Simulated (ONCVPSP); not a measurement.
Pr: ONCV pseudisation with PBE, scalar-relativistic reference atom.

ONCVPSP 4.0.1 was run on this input:

```
# ATOM AND REFERENCE CONFIGURATION
# atsym  z   nc   nv     iexc    psfile
  Pr 59.00   10    3        4      upf
#
#   n    l    f
    1    0    2.00
    2    0    2.00
    2    1    6.00
    3    0    2.00
    3    1    6.00
    3    2   10.00
    4    0    2.00
    4    1    6.00
    4    2   10.00
    5    0    2.00
    4    3    3.00
    5    1    6.00
    6    0    2.00
#
# PSEUDOPOTENTIAL AND OPTIMIZATION
# lmax
    3
#
#   l,   rc,      ep,       ncon, nbas, qcut
    0    3.00    0.00    4    8    2.50
    1    2.95    0.00    5    8    5.10
    2    2.45    0.44    5   10    3.30
    3    1.00    0.00    4    8   13.80
#
# LOCAL POTENTIAL
# lloc, lpopt,  rc(5),   dvloc0
    4    1    0.65    0.00
#
# VANDERBILT-KLEINMAN-BYLANDER PROJECTORs
# l, nproj, debl
    0    2    0.50
    1    1    3.40
    2    3    0.40
    3    2    3.30
#
# MODEL CORE CHARGE
# icmod, fcfact, rcfact
    0    0.00    0.00
#
# LOG DERIVATIVE ANALYSIS
# epsh1, epsh2, depsh
   -2.00    5.00    0.02
#
# OUTPUT GRID
# rlmax, drl
    6.00    0.01
#
# TEST CONFIGURATIONS
# ncnf
    4
# nvcnf
#   n    l    f
    3
    4    3    3.00
    5    1    6.00
    6    0    1.00
#
    3
    4    3    3.00
    5    1    6.00
    6    0    0.00
#
    3
    4    3    2.00
    5    1    6.00
    6    0    0.00
#
    4
    4    3    3.00
    5    1    6.00
    6    0    1.00
    5    2    1.00
#
```

Command:

```bash
oncvpsp.x < Pr.dat > Pr.out
```

Resulting log (shortened: citation, most of the input echo, consistency checks and plot data are left out):

```
ONCVPSP  (Optimized Norm-Conservinng Vanderbilt PSeudopotential)
scalar-relativistic version 4.0.1

#   n    l    f        energy (Ha)
    1    0    2.00    -1.5367677E+03
    2    0    2.00    -2.4722674E+02
    2    1    6.00    -2.2120055E+02
    3    0    2.00    -5.3337223E+01
    3    1    6.00    -4.5095328E+01
    3    2   10.00    -3.3529688E+01
    4    0    2.00    -1.0601816E+01
    4    1    6.00    -7.9097411E+00
    4    2   10.00    -4.0609823E+00
    5    0    2.00    -1.4342189E+00
    4    3    3.00    -4.5966486E-02
    5    1    6.00    -7.8911608E-01
    6    0    2.00    -1.2722696E-01

Reference configufation results
  iterations    33
  all-electron total energy (Ha)   -9.23733116D+03

Begin loop to  construct optimized pseudo wave functions
and semi-local pseudopoentials for all angular momenta

   Wellstate for l =  0  n =  7
     eigenvalue =   0.3728
     asymptotic potential =   0.8728
     half-point radius =  6.8742

Calculating optimized projector #   1

 for l=   0

    Fraction of norm inside rc  0.148947
    Optimizing pswf for qcut=   2.50 a_B^-1,  ecut=   3.12 Ha

optimize: ERROR ps0norm > uunorm, code will stop
```

The run stopped because the continuity conditions at rc already need more norm inside rc than the all-electron wave has, so norm conservation cannot be met.

The run took about 0.6 s on one core of a shared server CPU.
